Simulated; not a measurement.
All-electron atom: Bh6+ in [Rn] 5f14 6d1.

Method: Dirac Kohn-Sham, PBE, spin-unpolarised, spherical densities, point nucleus; open shells are shared between the two j in proportion to 2j + 1; computed with a radial shooting solver on a logarithmic mesh with Libxc functionals.

Energy parts (eV):
part                       energy
total                 -1139557.35
kinetic                1574953.84
electron-nucleus      -3102029.07
Hartree                 404936.36
exchange-correlation    -17418.48

Orbitals (lengths in bohr, moments of r in powers of bohr; <r^-3> diverges for s and p1/2):
orbital  occ.  eigenvalue (eV)   <1/r>      <r^2>  <r^-3>  small-component weight
1s1/2       2        -170238.2   169.7  0.0001634       -                1.85e-01
2s1/2       2        -33890.33   44.62   0.002345       -                4.51e-02
2p1/2       2        -32789.06   44.30   0.001551       -                4.52e-02
2p3/2       4        -24368.48   27.21   0.002705   62070                3.52e-02
3s1/2       2        -9003.193   15.74    0.01541       -                1.58e-02
3p1/2       2        -8512.600   15.57    0.01362       -                1.57e-02
3p3/2       4        -6496.932   11.02    0.01962   16500                1.27e-02
3d3/2       4        -5788.099   10.92    0.01444    2979                1.26e-02
3d5/2       6        -5425.938   10.19    0.01597    2062                1.20e-02
4s1/2       2        -2548.847   6.704    0.06965       -                6.04e-03
4p1/2       2        -2320.493   6.564    0.06828       -                5.93e-03
4p3/2       4        -1756.972   5.014    0.09295    4725                4.79e-03
4d3/2       4        -1417.164   4.845    0.08907   827.0                4.56e-03
4d5/2       6        -1322.331   4.584    0.09625   553.3                4.32e-03
4f5/2       6        -875.1288   4.362    0.08408   148.0                3.97e-03
4f7/2       8        -847.7940   4.264    0.08728   135.2                3.86e-03
5s1/2       2        -678.2995   3.070     0.2754       -                2.21e-03
5p1/2       2        -580.8576   2.946     0.2898       -                2.09e-03
5p3/2       4        -425.9900   2.345     0.3935    1289                1.64e-03
5d3/2       4        -288.5318   2.134     0.4566   199.5                1.40e-03
5d5/2       6        -266.2010   2.027     0.4957   130.5                1.31e-03
5f5/2       6        -108.5172   1.606     0.7742   23.33                8.66e-04
5f7/2       8        -104.3786   1.564     0.8133   20.84                8.29e-04
6s1/2       2        -167.7585   1.325      1.211       -                6.04e-04
6p1/2       2        -135.4308   1.209      1.417       -                5.15e-04
6p3/2       4        -105.8934  0.9698      2.005   235.4                3.66e-04
6d3/2     0.4         -68.6217  0.7685      3.079   25.92                2.35e-04
6d5/2     0.6         -65.7508  0.7338      3.339   16.85                2.18e-04
7s1/2       0         -62.4836  0.5949      5.323       -                1.57e-04
7p1/2       0         -52.9593  0.5373      6.479       -                1.33e-04
7p3/2       0         -46.0358  0.4676      8.355   60.08                1.10e-04

The highest occupied level is 6d5/2 at -65.751 eV. The density falls to 0.001 e/bohr^3 at r = 2.97 bohr. For comparison, the ionisation energy in NIST's Atomic Spectra Database is 74.9 eV (semi-empirical). In exact Kohn-Sham theory the highest level is minus the ionisation energy, but local and semilocal functionals leave it too shallow, through self-interaction and a potential that decays too fast; potentials with the right tail come closer. Summed over all electrons, <r^2> = 38.26 bohr^2, which gives a Langevin (diamagnetic) susceptibility term of -30.3 x 10^-6 cm^3/mol.

Beside tabulated values, note that spin-unpolarised runs miss the spin-polarisation part of the exchange energy of open shells.

The calculation behind this took 0.26 s of wall time on one thread (processor not recorded).
